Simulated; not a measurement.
All-electron atom: At2+ in [Hg] 6p3. All-electron calculation, scalar-relativistic Kohn-Sham, r2SCAN, spin-unpolarised, spherical densities, finite nucleus; meta-GGA in the generalised Kohn-Sham scheme; Fermi nuclear charge, rms radius 5.5391 fm. Program: a radial shooting solver on a logarithmic mesh with Libxc functionals.

Unscreened Slater integrals over Kohn-Sham orbitals (eV).

| integral | value |
|---|---|
| F0(6p,6p) | 10.449 |
| F2(6p,6p) | 5.7253 |
| F0(6p,6s) | 11.428 |
| G1(6p,6s) | 7.1707 |
| F0(6p,5d) | 12.785 |
| F2(6p,5d) | 4.1405 |
| G1(6p,5d) | 1.4472 |
| G3(6p,5d) | 1.2891 |
| F0(6p,5p) | 13.114 |
| F2(6p,5p) | 3.3186 |
| G0(6p,5p) | 0.57053 |
| G2(6p,5p) | 0.77823 |
| F0(6s,6s) | 12.903 |
| F0(6s,5d) | 15.261 |
| G2(6s,5d) | 2.9287 |
| F0(6s,5p) | 15.816 |
| G1(6s,5p) | 1.2744 |
| F0(5d,5d) | 21.957 |
| F2(5d,5d) | 11.572 |
| F4(5d,5d) | 7.7909 |
| F0(5d,5p) | 24.144 |
| F2(5d,5p) | 12.414 |
| G1(5d,5p) | 15.291 |
| G3(5d,5p) | 9.5722 |
| F0(5p,5p) | 27.289 |
| F2(5p,5p) | 14.753 |

Derived for the open shells (J is the average intra-shell exchange parameter used in DFT+U). 6p: J = F2/5 = 1.145 eV.

Timing: the calculation behind this took 0.21 s on one thread (processor not recorded).
